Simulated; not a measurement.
No19+, 83 electrons, occupied as [Hg] 5f3. Method: Dirac Kohn-Sham, Slater X-alpha with alpha = 0.616, spin-unpolarised, spherical densities, finite nucleus; open shells fill j = l - 1/2 first; Fermi nuclear charge, rms radius 5.9 fm (estimated from 0.836 A^(1/3) + 0.57 fm); computed with a radial shooting solver on a logarithmic mesh with Libxc functionals.

Unscreened Slater integrals over Kohn-Sham orbitals (eV). Large and small components are both included. Empty in this configuration: 5f7/2.

integral          value
F0(5f5/2,5f5/2)  31.727
F2(5f5/2,5f5/2)  16.511
F4(5f5/2,5f5/2)  11.177
F0(5f5/2,6s1/2)  26.806
G3(5f5/2,6s1/2)  6.5311
F0(5f5/2,5d5/2)  33.482
F2(5f5/2,5d5/2)  17.355
F4(5f5/2,5d5/2)  11.759
G1(5f5/2,5d5/2)  21.547
G3(5f5/2,5d5/2)  13.718
G5(5f5/2,5d5/2)  9.9595
F0(5f5/2,5d3/2)  33.923
F2(5f5/2,5d3/2)  17.434
G1(5f5/2,5d3/2)  21.590
G3(5f5/2,5d3/2)  13.691
F0(5f5/2,5f7/2)  31.520
F2(5f5/2,5f7/2)  16.410
F4(5f5/2,5f7/2)  11.110
G2(5f5/2,5f7/2)  16.370
G4(5f5/2,5f7/2)  11.087
G6(5f5/2,5f7/2)  8.3115
F0(6s1/2,6s1/2)  24.232
F0(6s1/2,5d5/2)  27.704
G2(6s1/2,5d5/2)  5.1434
F0(6s1/2,5d3/2)  27.915
G2(6s1/2,5d3/2)  4.6178
F0(6s1/2,5f7/2)  26.701
G3(6s1/2,5f7/2)  6.7162
F0(5d5/2,5d5/2)  35.649
F2(5d5/2,5d5/2)  18.910
F4(5d5/2,5d5/2)  13.018
F0(5d5/2,5d3/2)  36.199
F2(5d5/2,5d3/2)  19.155
G2(5d5/2,5d3/2)  19.061
G4(5d5/2,5d3/2)  13.126
F0(5d5/2,5f7/2)  33.232
F2(5d5/2,5f7/2)  17.187
F4(5d5/2,5f7/2)  11.630
G1(5d5/2,5f7/2)  21.333
G3(5d5/2,5f7/2)  13.567
G5(5d5/2,5f7/2)  9.8477
F0(5d3/2,5d3/2)  36.787
F2(5d3/2,5d3/2)  19.473
F0(5d3/2,5f7/2)  33.658
F2(5d3/2,5f7/2)  17.241
G3(5d3/2,5f7/2)  13.459
G5(5d3/2,5f7/2)  9.7617
F0(5f7/2,5f7/2)  31.319
F2(5f7/2,5f7/2)  16.319
F4(5f7/2,5f7/2)  11.052
F6(5f7/2,5f7/2)  8.2862

The calculation behind this needed 0.22 s (wall time) on one thread (processor not recorded).
